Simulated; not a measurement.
Input:

Input:
```yaml
crystal:
  periodic: [false, false, false]
  atoms:
    - {symbol: Ga, position_ang: [-0.00000000, -0.00000000, -0.75169122]}
    - {symbol: Cl, position_ang: [0.00000000, 0.00000000, 1.37073104]}
basis:
  gaussian:
    orbitals: STO-3G
hamiltonian:
  xc: {name: PBE0}
total_charge: 1
magnetization: {spin_polarized: true, initial_magnetization: 1}
```

Problem. Which total energy does the run end on?

Solution. -2356.84678 Eh (PBE0/STO-3G). The basis has 27 functions.
